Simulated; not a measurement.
Someone meant to run HF/def2-SV(P) on formamide (CH3NO), singlet, at a GFN2-xTB geometry.

Here is a job for the program.
Input:
```yaml
crystal:
  periodic: [false, false, false]
  atoms:
    - {symbol: N, position_ang: [-1.05641616, 0.21385327, 0.11334147]}
    - {symbol: C, position_ang: [0.27617595, 0.30708658, -0.05688787]}
    - {symbol: O, position_ang: [1.03166666, -0.62674585, -0.07930566]}
    - {symbol: H, position_ang: [-1.46659335, -0.69896438, 0.23212765]}
    - {symbol: H, position_ang: [-1.65672911, 1.01799139, 0.12649041]}
    - {symbol: H, position_ang: [0.60784657, 1.35544742, -0.17623582]}
basis:
  gaussian:
    orbitals_basis: def2-SV_P_.json
hamiltonian:
  xc: hf
```
The basis file holds def2-SV(P) in the JSON format of the Basis Set Exchange.

What the program printed (banner, timings and long lists left out):

```
Error: YAML parse error: error: line 12 column 5: unknown field `orbitals_basis`, expected one of orbitals, fitting, final_grid, nuclear_model, ghost_atoms, point_charges, symmetry_tolerance_ang, pivot_positions_ang, initial_orbitals, maximum_overlap, occupation
  --> <input>:12:5
   |
10 | basis:
11 |   gaussian:
12 |     orbitals_basis: def2-SV_P_.json
   |     ^ unknown field `orbitals_basis`, expected one of orbitals, fitting, final_grid, nuclear_model, ghost_atoms, point_charges, symmetry_tolerance_ang, pivot_positions_ang, initial_orbitals, maximum_overlap, occupation
13 | hamiltonian:
14 |   xc: hf
   |
```

**Question.** What went wrong, and how is it mended?

**Answer.** A key is misspelt. The program stops before any SCF cycle: `Error: YAML parse error: error: line 12 column 5: unknown field 'orbitals_basis', expected one of orbitals, fitting, final_grid, nuclear_model, ghost_atoms, point_charges, symmetry_tolerance_ang, pivot_positions_ang, initial_orbitals, maximum_overlap, occupati`. Mend: orbitals.
Input:
```diff
   gaussian:
-    orbitals_basis: def2-SV_P_.json
+    orbitals: def2-SV_P_.json
 hamiltonian:
```
The mended run converges to -168.79196 Eh.
